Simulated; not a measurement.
Program: an electronic-structure code.

Input file:

```yaml
crystal:
  periodic: [false, false, false]
  atoms:
    - { symbol: Sn, position_ang: [0.015464, -0.095185, -0.008902] }
    - { symbol: H, position_ang: [-0.111502, 0.049595, 1.699146] }
    - { symbol: H, position_ang: [1.618105, 0.075334, -0.575351] }
    - { symbol: O, position_ang: [-0.910498, 1.487564, -0.850996] }
    - { symbol: H, position_ang: [-1.848393, 1.560803, -0.639321] }
    - { symbol: H, position_ang: [-0.746076, -1.529911, -0.571177] }
basis:
  gaussian: { orbitals: def2-SVPD }
hamiltonian:
  xc: b3lyp
md:
  timestep: 0.5
  n_steps: 25
  ensemble: nvt_langevin
  temperature: 2000.0
  initial_velocities: maxwell_boltzmann
  seed: 127056
  temperature_schedule: [{ n_steps: 500, end_temperature: 100.0 }]
```

Run as:

```bash
$ dft run input.yaml --threads 2 --pin off --max-ram 3072MiB --backend cpu --events-out ev --progress --plain --runs-dir out
```

Problem. What happens when this is run?

Solution. The program refused the input.

```
Error: invalid value for `md.temperature_schedule`: takes 500 steps (the sum of its n_steps), more than the run's md.n_steps: 25 — raise that, or shorten the schedule
```

Run time: the B3LYP/def2-SVPD dynamics run behind this (6 atoms in its input) lasted 0.02 s of wall time on 2 threads of Arm Neoverse V2. The host was shared, and the program was a development build.
